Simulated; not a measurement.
Values are calculated unless marked as measured or tabulated.
Species: Zn I. Configuration: [Ar] 3d10 4s2 (the NIST ground configuration).

Code: a radial shooting solver on a logarithmic mesh with Libxc functionals. Model: non-relativistic Kohn-Sham, PBE, spin-unpolarised, spherical densities, point nucleus.

Energy parts (hartree):
part                       energy
total                 -1779.18280
kinetic                1777.93494
electron-nucleus      -4260.57679
Hartree                 774.27383
exchange-correlation    -70.81478

Orbitals (lengths in bohr, moments of r in powers of bohr; <r^-3> diverges for s and p1/2):
orbital  occ.  eigenvalue (hartree)  <r^-3>
1s          2             -345.6328       -
2s          2             -41.60648       -
2p          6             -36.66973   755.8
3s          2              -4.59464       -
3p          6              -3.02710   96.93
3d         10              -0.38832   9.507
4s          2              -0.21408       -

The highest occupied level is 4s at -5.825 eV. Virial ratio -V/T = 2.00070. Summed over all electrons, <r^2> = 33.50 bohr^2, which gives a Langevin (diamagnetic) susceptibility term of -26.5 x 10^-6 cm^3/mol. The electron density at the nucleus is 1.847e+04 e/bohr^3. The density falls to 0.001 e/bohr^3 at r = 4.22 bohr.

The run behind this took 0.76 s on one thread (processor not recorded).
